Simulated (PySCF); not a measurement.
Order these species by their calculated properties.

All species are isolated and taken at one optimised geometry, non-relativistic unless stated; the electronic structure was computed with PySCF and density fitting.

The conformers computed, where there is a choice (atom-mapped SMILES and torsion angles):
- `[CH2:1]=[CH:2][CH2:3][N:4]([CH3:5])/[N:6]=[CH:7]\[CH3:8]`: C1–C2–C3–N4 136°, C2–C3–N4–C5 85°, C3–N4–N6–C7 -50°
- `[CH2:1]=[CH:2][Ga@H-:3]([NH3+:4])[N:5]([SiH3:6])[SiH3:7]`: C1–C2–Ga3–N4 -107°, C2–Ga3–N5–Si6 -165°
- `[CH2:1]=[CH:2][S@@:3](=[O:4])[c:5]1[cH:6][cH:7][cH:8][cH:9][cH:10]1`: C1–C2–S3–O4 9°, C2–S3–C5–C6 -100°
- `[N:1]#[C:2][CH2:3][CH2:4][Cl:5]`: C2–C3–C4–Cl5 180°
- `[O:1]=[N:2][O:3][OH:4]`: O1–N2–O3–O4 -176°, H–O4–O3–N2 -101°
- `[CH3:1][O:2][Si@@H:3]([OH:4])[PH2:5]`: C1–O2–Si3–O4 65°, H–O4–Si3–O2 -98°, H–P5–Si3–O2 163°, H–P5–Si3–O2 69°
- `[SiH3:1][C:2]#[C:3][SiH2:4][O:5][SiH3:6]`: C3–Si4–O5–Si6 22°
- `[CH2:1]=[C:2]([Br:3])[CH:4]=[O:5]`: C1–C2–C4–O5 -1°

The conformers of `C=C[C@@H]1C[C@@H](F)CC[SiH2]1` aren't listed.

(1) Rank by lowest singlet excitation, lowest first (TDDFT CAM-B3LYP/def2-SVPD at PBE0-D3(BJ)/def2-SVP geometries).
A. `C=CCN(C)/N=C\C`
B. `N#CCCCl`
C. `CO[Si@@H](O)P`
D. `O=NOO`
E. `C=C[S@@](=O)C1=CC=CC=C1`
F. `C=[CH][Ga@H-]([NH3+])[N]([SiH3])[SiH3]`
G. `F[Si](F)(F)(F)(<-P)<-P`

(2) Rank by static isotropic polarisability, lowest first (CAM-B3LYP/def2-SVPD at PBE0-D3(BJ)/def2-SVP geometries).
A. `N(/N=C\C)(CC=C)C`
B. `C=[CH][Ga@H-]([NH3+])[N]([SiH3])[SiH3]`
C. `[SiH3]O[SiH2]C#C[SiH3]`
D. `N#CCCCl`
E. `O=[S@@]1CCc2ccccc21`

(3) By how much do the two ends of that ranking differ?

(4) Rank by smallest rotational constant, highest first (PBE0-D3(BJ)/def2-SVP).
A. `O=NOO`
B. `C=C[S@@](=O)c1ccccc1`
C. `N(/N(CC=C)C)=C/C`
D. `CO[Si@@H](O)P`
E. `F[Si](F)(F)(F)(<-P)<-P`
F. `[SiH3]C#C[SiH2]O[SiH3]`
G. `O=[S@@]1CCc2ccccc21`

(5) Rank by lowest triplet excitation (Tamm–Dancoff), lowest first (TDA CAM-B3LYP/def2-SVPD at PBE0-D3(BJ)/def2-SVP geometries).
A. `F[Si](F)(F)(F)(<-P)<-P`
B. `O(O)N=O`
C. `N#CCCCl`
D. `[SiH3]C#C[SiH2]O[SiH3]`
E. `C=C(Br)C=O`
F. `C=[CH][Ga@H-]([NH3+])[N]([SiH3])[SiH3]`
G. `C=C[S@@](=O)c1ccccc1`
H. `C(=C)CN(/N=C\C)C`

(6) Give the two extremes of that set in kJ/mol.

(7) Rank by vertical ionisation energy, highest first (ΔSCF CAM-B3LYP/def2-SVPD at PBE0-D3(BJ)/def2-SVP geometries).
A. `[SiH3]C#C[SiH2]O[SiH3]`
B. `N#CCCCl`
C. `O=NOO`
D. `C=C[C@@H]1C[C@@H](F)CC[SiH2]1`

(8) Rank by HOMO–LUMO gap, lowest first (CAM-B3LYP/def2-SVPD at PBE0-D3(BJ)/def2-SVP geometries).
A. `F[Si](F)(F)(F)(<-P)<-P`
B. `C=CCN(C)/N=C\C`
C. `C=C(Br)C=O`
D. `CO[Si@@H](O)P`
E. `O=[S@]1c2c(cccc2)CC1`
F. `C(CCCl)#N`
G. `O=NOO`

(9) Give the two extremes of that set in kcal/mol.

Results:

(1) D (3.40 eV), A (4.97 eV), E (5.34 eV), F (5.82 eV), C (6.68 eV), B (7.35 eV), G (7.81 eV).

(2) D (54.4 au), A (91.2 au), C (106.7 au), E (112.0 au), B (125.9 au).

(3) By 71.5 au, between `C=[CH][Ga@H-]([NH3+])[N]([SiH3])[SiH3]` and `N#CCCCl`.

(4) A (4.794 GHz), D (1.477 GHz), C (1.230 GHz), E (0.959 GHz), G (0.776 GHz), B (0.708 GHz), F (0.579 GHz).

(5) B (2.39 eV), E (3.18 eV), H (3.54 eV), G (4.01 eV), F (4.24 eV), D (4.51 eV), C (6.25 eV), A (6.96 eV).

(6) `O=NOO`: 230 kJ/mol; `F[Si](F)(F)(F)(<-P)<-P`: 671 kJ/mol.

(7) B (11.71 eV), C (11.42 eV), A (10.23 eV), D (8.95 eV).

(8) C (7.83 eV), E (8.08 eV), B (8.34 eV), G (8.58 eV), D (9.47 eV), A (10.72 eV), F (11.11 eV).

(9) `C=C(Br)C=O`: 181 kcal/mol; `N#CCCCl`: 256 kcal/mol.

Wall-clock times: PBE0-D3(BJ)/def2-SVP geometry optimisation (7 runs, 5 to 20 atoms), 4.8 s to 4.3 min each; TDDFT CAM-B3LYP/def2-SVPD (11 runs, 5 to 22 atoms), 10 s to 12 min each. They ran on one thread of various Arm Neoverse and Intel Xeon processors (where recorded). This isn't a like-for-like benchmark. Some hosts were shared with other jobs.
